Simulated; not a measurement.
Values are calculated unless marked as measured or tabulated.
The lead ion Pb3+, 79 electrons, occupied as [Kr] 4d10 4f14 5s2 5p5.75 5d10 6s1 6p0.25 (fractional occupations, a model configuration).

Level of theory: scalar-relativistic Kohn-Sham, HCTH/407, spin-polarised, spherical densities, point nucleus; open shells are filled with parallel spins first (spin-orbit coupling, left out, can overturn this in heavy ions) (a radial shooting solver on a logarithmic mesh with Libxc functionals).

Energy parts (Ry):
| part | energy |
|---|---|
| total | -41781.7535 |
| kinetic | 47233.8750 |
| electron-nucleus | -104145.2754 |
| Hartree | 15924.9026 |
| exchange-correlation | -795.2557 |

Orbitals (lengths in bohr, moments of r in powers of bohr):
orbital,occ.,eigenvalue (Ry),<r^4>
1s up,1,-6478.793,3.534e-07
1s down,1,-6478.786,3.534e-07
2s up,1,-1161.627,0.00005097
2s down,1,-1161.623,0.00005097
2p up,3,-996.9818,0.00004231
2p down,3,-996.9772,0.00004232
3s up,1,-280.8080,0.001828
3s down,1,-280.8040,0.001828
3p up,3,-233.5944,0.002040
3p down,3,-233.5901,0.002040
3d up,5,-185.4960,0.001563
3d down,5,-185.4919,0.001563
4s up,1,-65.44357,0.03984
4s down,1,-65.43739,0.03983
4p up,3,-49.95892,0.05352
4p down,3,-49.95205,0.05350
4d up,5,-32.05148,0.07174
4d down,5,-32.04322,0.07168
4f up,7,-12.24629,0.1167
4f down,7,-12.23613,0.1164
5s up,1,-12.94891,0.9447
5s down,1,-12.92181,0.9424
5p up,3,-8.63985,1.678
5p down,2.75,-8.61101,1.661
5d up,5,-3.82031,5.491
5d down,5,-3.77274,5.520
6s up,1,-2.86242,31.85
6s down,0,-2.81409,35.25
6p up,0.25,-1.98204,74.61
6p down,0,-2.00223,65.38

The highest occupied level is 6p up at -26.967 eV. The configuration is held as typed, so some empty levels lie below it. Summed over all electrons, <r^2> = 40.13 bohr^2, which gives a Langevin (diamagnetic) susceptibility term of -31.8 x 10^-6 cm^3/mol. Spin moment in Bohr magnetons: 1.5. The density falls to 0.001 e/bohr^3 at r = 3.46 bohr.

Timing: the calculation behind this took 0.46 s on one thread (processor not recorded).
